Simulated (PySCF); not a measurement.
aniline (C6H7N), singlet, geometry from GFN2-xTB.

PySCF was given this input:
```python
from pyscf import gto, scf, mp

mol = gto.M(
    atom='''
N     2.26898850   -0.34589154    0.26581677
C     0.91756321   -0.12718200    0.07978234
C     0.32384857    1.05784892    0.51488921
C    -1.03918263    1.24264988    0.39414758
C    -1.83576132    0.25579586   -0.16255361
C    -1.25309513   -0.92291663   -0.59783701
C     0.10910245   -1.11615687   -0.48096117
H     2.68780582   -1.05943881   -0.30846466
H     2.83930297    0.47425910    0.39407885
H     0.94292242    1.83040004    0.94949780
H    -1.48309267    2.16698132    0.73495964
H    -2.90066566    0.40457570   -0.25771264
H    -1.86492136   -1.69850304   -1.03570909
H     0.56087799   -2.03726852   -0.82217146
''',
    basis='3-21g',
    verbose=4,
)

mf = scf.RHF(mol)
mf.kernel()

pt = mp.MP2(mf, frozen=7)
pt.kernel()
print('E(MP2) = %.10f' % pt.e_tot)
```

Task: What is the computed SCF-reference Mulliken (on the basis functions themselves) charges in atom order (MP2/3-21G run with PySCF)?

Result: N1 -0.92, C2 0.34, C3 -0.26, C4 -0.21, C5 -0.27, C6 -0.21, C7 -0.26, H8 0.32, H9 0.32, H10 0.23, H11 0.24, H12 0.23, H13 0.24, H14 0.23

Task: What is the computed nuclear repulsion energy (MP2/3-21G)?

Result: 273.2195 Eh

Task: Give the SCF-reference HOMO energy at the level MP2/3-21G.

Result: -7.80 eV

Task: Predict the MP2 correlation energy from MP2/3-21G.

Result: -0.6207 Eh

Task: What is the computed number of basis functions (MP2/3-21G)?

Result: 77

Task: Give the SCF-reference HOMO-LUMO gap at the level MP2/3-21G.

Result: 12.00 eV
